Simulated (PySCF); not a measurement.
# [Tb(CO)]3+ at several levels of theory

Computed with PySCF 2.14.0 (density fitting, no spin-orbit coupling) at the geometry relaxed with PBE0:

```xyz
3
[Tb(CO)]3+ (singlet in the valence; each metal's 4f electrons, 8 of them, lie in its core potential, out of spins and levels)
Tb    0.0000    0.0000   -0.5740
C     0.0000    0.0000    1.9992
O     0.0000    0.0000    3.1103
```

```tsv
level	basis	state	HOMO (eV)	gap (eV)	charge on Tb1 (e)	population of f-type functions on Tb1 (polarisation alone where 4f lies in the core)	dipole about the centre of mass (D)	largest force component (eV/Å)
PBE0	Tb lcecp-1-SVP with ECP54, C def2-SVP, O def2-SVP	singlet	-28.87	7.45	2.65	0.01	1.83	0.00
PBE	the same	singlet	-27.17	4.73	2.59	0.01	1.26	2.15
PBE0	Tb lcecp-1-TZVP with ECP54, C def2-TZVP, O def2-TZVP	singlet	-28.72	7.36	2.68	0.01	1.72	0.65
```

In the lcecp rows the 4f levels are missing from HOMO and gap, and the state counts the valence alone.

Charges are Mulliken's, which hang on the basis. The relaxation used the grid (50, 194), these runs (75, 302) or, all-electron (x2c bases, spin-free X2C Hamiltonian), (99, 590).

What does HF with Tb lcecp-1-SVP with ECP54, C def2-SVP, O def2-SVP give here?

state singlet, HOMO (eV) -32.31, gap (eV) 14.89, charge on Tb1 (e) 2.76, population of f-type functions on Tb1 (polarisation alone where 4f lies in the core) 0.01, dipole about the centre of mass (D) 3.06, largest force component (eV/Å) 4.69. Time: 0.8 s on 2 threads of Arm Neoverse V1 (shared host), from an already converged density.

In the first row's basis the gap widens with exact exchange: 4.7 eV for PBE (none); 7.5 eV for PBE0 (a fixed share); 14.9 eV for Hartree–Fock (rising or full at long range).

An lcecp potential fixes the number of 4f electrons, so in runs with it no electron can move into or out of that shell.
